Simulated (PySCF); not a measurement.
Two species compared at the same levels of theory.

First species: C4H15NOSi2.
SMILES: `C[C@@H](O[SiH3])[SiH2]NCC`

Second species: C3H4ClFO.
SMILES: `O=CC[C@@H](F)Cl`

Levels: PBE0/pcSseg-1 for dipole moment, HOMO energy, LUMO energy and HOMO–LUMO gap; GFN2-xTB for rotational constant A and rotational constant C. Geometries: GFN2-xTB. All species are isolated and taken at one optimised geometry, non-relativistic unless stated. Electronic properties by PySCF.

The conformers computed, where there is a choice (atom-mapped SMILES and torsion angles):
- `[CH3:1][CH2:2][NH:3][SiH2:4][C@@H:5]([CH3:6])[O:7][SiH3:8]`: C1–C2–N3–Si4 148°, C2–N3–Si4–C5 180°, N3–Si4–C5–C6 -179°, Si4–C5–O7–Si8 177°
- `[O:1]=[CH:2][CH2:3][C@@H:4]([F:5])[Cl:6]`: O1–C2–C3–C4 12°, C2–C3–C4–F5 81°

Values for the first species:

| Property | Result |
| --- | --- |
| Dipole moment | 0.50 D |
| HOMO energy | -6.56 eV |
| LUMO energy | 0.46 eV |
| HOMO–LUMO gap | 7.02 eV |
| Rotational constant A | 2.189 GHz |
| Rotational constant C | 0.525 GHz |

(1) Estimate the same properties for the second species, and the change in each.

Results:

(1) 
| property | first | second | second less first |
| --- | --- | --- | --- |
| dipole moment | 0.50 D | 2.81 D | +2.31 D |
| HOMO energy | -6.56 eV | -8.03 eV | -1.47 eV |
| LUMO energy | 0.46 eV | -1.17 eV | -1.63 eV |
| HOMO–LUMO gap | 7.02 eV | 6.86 eV | -0.16 eV |
| rotational constant A | 2.189 GHz | 6.118 GHz | +3.929 GHz |
| rotational constant C | 0.525 GHz | 1.399 GHz | +0.874 GHz |

On the first: The dipole matches unit charges of opposite sign 0.10 Å apart (1 e·Å = 4.8032 D). A dipole of 0.50 D is allowed in C1, and pure rotational transitions are dipole-allowed.

On the second: The dipole equals about 9.4 × 10⁻³⁰ C·m (1 D = 3.33564 × 10⁻³⁰ C·m).

Of two timed runs behind this (PBE0/pcSseg-1 NMR shielding; inputs of 10 to 23 atoms), the shorter needed 14 s of wall time and the longer 81 s, on one thread of Arm Neoverse N1 or Arm Neoverse V1. The hosts were shared, so the times are rough.
